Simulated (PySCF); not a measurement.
Problem. Write Cartesian coordinates for InChI=1S/C5H7F3O/c6-4-1-3(2-9-4)5(7)8/h3-5H,1-2H2/t3-,4-/m0/s1 as optimised with PBE0-D3(BJ)/def2-SVP.

Solution. 
```xyz
16
C5H7F3O angstrom
F     -1.034   -2.210   -1.123
C     -0.044   -1.287   -1.074
F      1.116   -1.917   -1.371
C      0.035   -0.710    0.324
C     -1.242    0.045    0.709
O     -0.953    1.432    0.572
C      0.308    1.619    0.073
F      0.263    1.724   -1.309
C      1.099    0.381    0.447
H     -0.236   -0.526   -1.847
H      0.228   -1.561    0.995
H     -1.530   -0.147    1.755
H     -2.097   -0.226    0.069
H      0.705    2.576    0.445
H      1.438    0.469    1.490
H      1.976    0.221   -0.193
```

Any rigid rotation of these coordinates is as good. Atoms count from 1 in this order. Of the pairs four or more bonds apart, F8···H10 is among the closest relative to their van der Waals radii: 2.37 Å, 89 % of the sum of Bondi's values. The 5-membered ring C4–C5–O6–C7–C9 has internal angles of 101.6° to 110.8° (sum 527°, against 540° for a flat polygon); it is puckered, 0.15 Å rms from its mean plane, widest ring torsion 36°. The 2 C–O bonds span 1.370 Å (O6–C7, drawn single) to 1.423 Å (C5–O6, drawn single), a spread of 0.053 Å. The 3 C–F bonds span 1.353 Å (C2–F3, drawn single) to 1.386 Å (C7–F8, drawn single), a spread of 0.033 Å.

Bonds between heavy atoms (Å): F1–C2 1.355, C2–F3 1.353, C2–C4 1.514, C4–C5 1.533, C5–O6 1.423, O6–C7 1.370, C7–F8 1.386, C7–C9 1.516, C4–C9 1.529.

Computed, not measured: PBE0-D3(BJ)/def2-SVP geometry optimisation, gas phase (PySCF 2.14.0).

Point group: C1 (no symmetry element, even within 0.4 Å). No frequency check. One conformer, not necessarily the lowest (F1–C2–C4–C5 -64°, C2–C4–C5–O6 -102°, C4–C5–O6–C7 4°, C5–O6–C7–F8 93°, O6–C7–C9–C4 36°).

The PBE0-D3(BJ)/def2-SVP geometry optimisation behind this (16 atoms in its input) took 2.6 min of wall time on one thread of Arm Neoverse V1, with a peak memory of 0.68 GiB. The host was shared, so the time is rough.
